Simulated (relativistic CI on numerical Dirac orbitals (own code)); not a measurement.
**Line list: Forbidden lines, Cn LXXXVI**

Calculated at this level of theory: Dirac-Coulomb-Breit CI, orbitals from a KLI potential per configuration, QED by a radiative potential, unscaled Slater integrals (own radial code, finite nucleus).

Configurations in the expansion (outside the closed core [Ne]): 3s2 3p6 3d9, 3s2 3p5 3d10, 3s 3p6 3d10, 3s2 3p6 3d8 4s, 3s2 3p6 3d8 4p, 3s2 3p6 3d8 4d, 3s2 3p4 3d10 4s, 3s2 3p5 3d9 4s, 3s2 3p6 3d8 4f, 3s2 3p6 3d7 4s2, 3s2 3p4 3d10 4p, 3s2 3p5 3d9 4p, 3s2 3p6 3d7 4s 4p, 3s2 3p4 3d10 4d, 3s2 3p6 3d7 4s 4d, 3s2 3p6 3d8 5s, 3s2 3p6 3d7 4p2, 3s 3p5 3d10 4s, 3s2 3p5 3d9 4d, 3s2 3p5 3d8 4s2, 3s2 3p6 3d8 5p, 3s2 3p5 3d9 4f, 3s2 3p6 3d7 4p 4d, 3s 3p5 3d10 4p, 3s 3p6 3d9 4s, 3s2 3p5 3d8 4s 4p, 3s2 3p6 3d8 5d, 3s2 3p6 3d8 5f, 3s2 3p6 3d8 5g, 3s2 3p6 3d7 4d2, 3s 3p5 3d10 4d, 3s2 3p5 3d8 4s 4d, 3s2 3p5 3d8 4p2, 3s2 3p4 3d9 4s2, 3s 3p6 3d9 4p, 3s2 3p6 3d8 6s. Levels of other configurations are missing.

```
λ vac (nm)                     Lower                          Upper  Type   A (s⁻¹)  E lower (eV)  E upper (eV)
   0.17307    3s2 3p6 3d9 2D_5/2 [1]    3s2 3p5 3d9 4f 2D_5/2 [355]    E2  8.13e+12          0.00       7163.65
   0.17321    3s2 3p6 3d9 2D_5/2 [1]    3s2 3p5 3d9 4f 2P_1/2 [354]    E2  9.23e+12          0.00       7158.22
   0.17353    3s2 3p6 3d9 2D_5/2 [1]    3s2 3p5 3d9 4f 2G_9/2 [352]    E2  3.35e+12          0.00       7144.71
   0.17354    3s2 3p6 3d9 2D_5/2 [1]    3s2 3p5 3d9 4f 2F_7/2 [351]    E2  5.00e+11          0.00       7144.61
   0.17367    3s2 3p6 3d9 2D_5/2 [1]    3s2 3p5 3d9 4f 2P_3/2 [347]    E2  4.80e+12          0.00       7139.12
   0.17374    3s2 3p6 3d9 2D_5/2 [1]    3s2 3p5 3d9 4f 2F_5/2 [345]    E2  3.64e+11          0.00       7136.29
   0.17379    3s2 3p6 3d9 2D_5/2 [1]    3s2 3p5 3d9 4f 2G_9/2 [344]    E2  7.56e+11          0.00       7134.26
   0.17380    3s2 3p6 3d9 2D_5/2 [1]    3s2 3p5 3d9 4f 2F_7/2 [343]    E2  2.28e+12          0.00       7133.75
   0.17387    3s2 3p6 3d9 2D_5/2 [1]    3s2 3p5 3d9 4f 2D_5/2 [342]    E2  2.26e+12          0.00       7130.77
   0.17393    3s2 3p6 3d9 2D_5/2 [1]    3s2 3p5 3d9 4f 2G_7/2 [340]    E2  4.83e+11          0.00       7128.38
   0.17444    3s2 3p6 3d9 2D_5/2 [1]    3s2 3p5 3d9 4f 4P_1/2 [328]    E2  1.44e+12          0.00       7107.62
   0.17537    3s2 3p6 3d9 2D_5/2 [1]    3s2 3p5 3d9 4f 4G_9/2 [317]    E2  3.97e+11          0.00       7069.95
   0.17551    3s2 3p6 3d9 2D_5/2 [1]    3s2 3p5 3d9 4f 4F_7/2 [316]    E2  2.16e+11          0.00       7064.03
   0.20596    3s2 3p6 3d9 2D_3/2 [2]    3s2 3p6 3d8 4d 2D_3/2 [231]    E2  7.07e+11        476.87       6496.76
   0.21644    3s2 3p6 3d9 2D_5/2 [1]    3s2 3p6 3d8 4d 2D_5/2 [101]    E2  2.88e+11          0.00       5728.42
   0.21739    3s2 3p6 3d9 2D_3/2 [2]    3s2 3p6 3d8 4d 2F_7/2 [168]    E2  3.84e+11        476.87       6180.19
   0.21747    3s2 3p6 3d9 2D_5/2 [1]     3s2 3p6 3d8 4d 2P_3/2 [89]    E2  7.17e+11          0.00       5701.09
   0.21751    3s2 3p6 3d9 2D_3/2 [2]    3s2 3p6 3d8 4d 2D_5/2 [166]    E2  5.60e+11        476.87       6177.05
   0.21785    3s2 3p6 3d9 2D_5/2 [1]     3s2 3p6 3d8 4d 2F_7/2 [85]    E2  3.02e+11          0.00       5691.33
   0.21804    3s2 3p6 3d9 2D_5/2 [1]     3s2 3p6 3d8 4d 2D_5/2 [84]    E2  3.30e+11          0.00       5686.29
   0.21823    3s2 3p6 3d9 2D_5/2 [1]     3s2 3p6 3d8 4d 2G_9/2 [83]    E2  5.21e+11          0.00       5681.40
   0.22970    3s2 3p6 3d9 2D_5/2 [1]     3s2 3p5 3d9 4p 2P_1/2 [62]    E2  7.71e+11          0.00       5397.58
   0.23051    3s2 3p6 3d9 2D_5/2 [1]     3s2 3p5 3d9 4p 2F_7/2 [60]    E2  6.16e+11          0.00       5378.67
   0.23080    3s2 3p6 3d9 2D_3/2 [2]    3s2 3p5 3d9 4p 2G_7/2 [109]    E2  6.90e+11        476.87       5848.81
   0.23083    3s2 3p6 3d9 2D_5/2 [1]     3s2 3p5 3d9 4p 4P_5/2 [59]    E2  3.44e+11          0.00       5371.30
   0.23149    3s2 3p6 3d9 2D_3/2 [2]    3s2 3p5 3d9 4p 4F_5/2 [106]    E2  4.48e+11        476.87       5832.90
   0.23158  3s2 3p5 3d10 2P°_3/2 [3]  3s2 3p4 3d10 4p 2D°_5/2 [236]    E2  1.18e+12       1155.31       6509.11
   0.23169    3s2 3p6 3d9 2D_5/2 [1]     3s2 3p5 3d9 4p 2F_5/2 [58]    E2  3.93e+11          0.00       5351.32
   0.23235    3s2 3p6 3d9 2D_5/2 [1]     3s2 3p5 3d9 4p 2G_9/2 [56]    E2  6.63e+11          0.00       5336.08
   0.30863    3s2 3p6 3d9 2D_5/2 [1]      3s2 3p6 3d8 4s 2F_7/2 [6]    E2  1.97e+11          0.00       4017.24
```

Terms are leading LS components. Brackets give the number of a level in order of energy, since labels repeat. The list gives strong lines, with weight on those to low levels, among the lowest 400 of 5319 levels, so that lines to higher ones, which can be the strongest, are missing. Levels whose partners in the same complex of configurations lie outside the list can be far off, and so can their lines. Rates are taken at the computed energies, electric ones in the length gauge.

At this charge energies of transitions that change n are usually good to better than 1 %, and those within a shell (Δn = 0) to a few per cent.

LS names give the leading component of a level, which can be under half, so a name can repeat, a term be missing and a line seem to break the LS rules.

Run time: the run behind this took 24 s of wall time on one thread (processor not recorded).
